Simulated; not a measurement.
Geometry optimisation, RHF/def2-SVP.

Input:

```yaml
crystal:
  periodic: [false, false, false]
  atoms:
    - { symbol: Si, position_ang: [-0.746212, -0.320305, 1.031003] }
    - { symbol: O, position_ang: [0.639298, -0.04593, 0.051526] }
    - { symbol: C, position_ang: [1.326769, -1.067614, -0.600126] }
    - { symbol: H, position_ang: [-0.942558, 0.858126, 1.887382] }
    - { symbol: H, position_ang: [-1.928674, -0.639996, 0.211719] }
    - { symbol: H, position_ang: [-0.436409, -1.49756, 1.882579] }
    - { symbol: H, position_ang: [-0.287035, 1.754839, -0.965695] }
    - { symbol: O, position_ang: [-1.165275, 2.099365, -0.817735] }
    - { symbol: H, position_ang: [2.2106, -0.649869, -1.079877] }
    - { symbol: H, position_ang: [0.714792, -1.541938, -1.373385] }
    - { symbol: H, position_ang: [1.656468, -1.844695, 0.096543] }
    - { symbol: H, position_ang: [-1.041766, 2.895678, -0.324034] }
basis:
  gaussian: { orbitals: def2-SVP }
hamiltonian:
  xc: hf
relax:
  f_tol: 0.03
  max_steps: 50
```

Launched with:

```bash
$ dft run input.yaml --threads 2 --pin off --max-ram 3072MiB --backend cpu --events-out ev --progress --plain --runs-dir out
```

Question: Where does it end, and by what steps?

Answer: It converged. The force dipped under the threshold on the way, but the program's further checks kept it going. After 11 steps the energy has fallen by 0.082 eV; O8 moved furthest, 0.38 Å.

| step | energy less start (eV) | largest force component (eV/Å) | accepted |
| --- | --- | --- | --- |
| 0 | 0.0000 | 1.269 | yes |
| 1 | 0.0701 | 2.874 | no |
| 2 | -0.0442 | 0.912 | yes |
| 3 | -0.0643 | 0.555 | yes |
| 4 | -0.0718 | 0.234 | yes |
| 5 | -0.0727 | 0.220 | yes |
| 6 | -0.0789 | 0.168 | yes |
| 7 | -0.0772 | 0.344 | no |
| 8 | -0.0808 | 0.029 | yes |
| 9 | -0.0813 | 0.045 | yes |
| 10 | -0.0814 | 0.036 | yes |
| 11 | -0.0815 | 0.023 | yes |

```xyz
12
Properties=species:S:1:pos:R:3
Si -0.778 -0.463 1.137
O 0.477 -0.077 0.123
C 1.242 -0.966 -0.638
H -1.124 0.755 1.890
H -1.944 -0.958 0.373
H -0.340 -1.527 2.072
H -0.233 1.616 -0.841
O -0.911 2.239 -1.069
H 2.057 -0.416 -1.104
H 0.644 -1.431 -1.426
H 1.672 -1.755 -0.015
H -0.761 2.983 -0.505
```

Whether the end is a true minimum wasn't checked by a vibrational analysis.

Time of the run: 13 s on 2 threads of Arm Neoverse V1, with other jobs on the host, peak memory 0.18 GiB.
